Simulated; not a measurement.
C₂H₅NSi, SMILES `N=C1C[SiH2]1`. Total charge 0; spin multiplicity 1.

Cartesian coordinates in Å:
```
N -1.359 1.460 -0.319
C -0.477 0.606 -0.054
C -0.028 -0.765 -0.502
Si 0.981 0.006 0.889
H -1.969 1.129 -1.075
H 0.399 -0.829 -1.502
H -0.706 -1.589 -0.281
H 0.822 -0.529 2.260
H 2.337 0.512 0.584
```

Task: List the harmonic frequencies (cm⁻¹, unscaled) at PBE0-D4/def2-TZVP. (Best estimate.)

Result: Computed: 155, 378, 421, 486, 608, 617, 688, 733, 868, 886, 954, 959, 1062, 1254, 1370, 1783, 2246, 2271, 3094, 3174, 3377.

Task: Is this a minimum?

Result: Yes, all 21 modes are real.

Task: Give the ideal-gas thermochemistry at 298.15 K and 1 bar (rigid rotor, harmonic oscillator; point group Cs, symmetry number 1).

Result: Zero-point energy 163.8 kJ/mol; H(298) − E = 179.7 kJ/mol; entropy 296.3 J/(mol·K), of which translation 162.0, rotation 103.5, vibration 30.7; G(298) − E = 91.3 kJ/mol.

Task: And at 400, 500, 600, 800 and 1000 K?

Result: 
```tsv
T (K)	H − E (kJ/mol)	S (J/mol/K)	G − E (kJ/mol)
400	189.4	324.1	59.7
500	200.6	349.1	26.0
600	213.2	372.0	-10.0
800	241.4	412.5	-88.6
1000	272.7	447.4	-174.7
```

Task: Rotational constants (cm⁻¹)?

Result: 0.4523, 0.1548, 0.1234.

Wall-clock times of runs on this molecule (9 atoms): PBE0-D4/def2-TZVP relaxation, 27 s; PBE0-D4/def2-TZVP vibrational analysis, 2.1 min. They ran on 2 threads of Arm Neoverse V1. The hosts were shared with other jobs. The program was a development build.
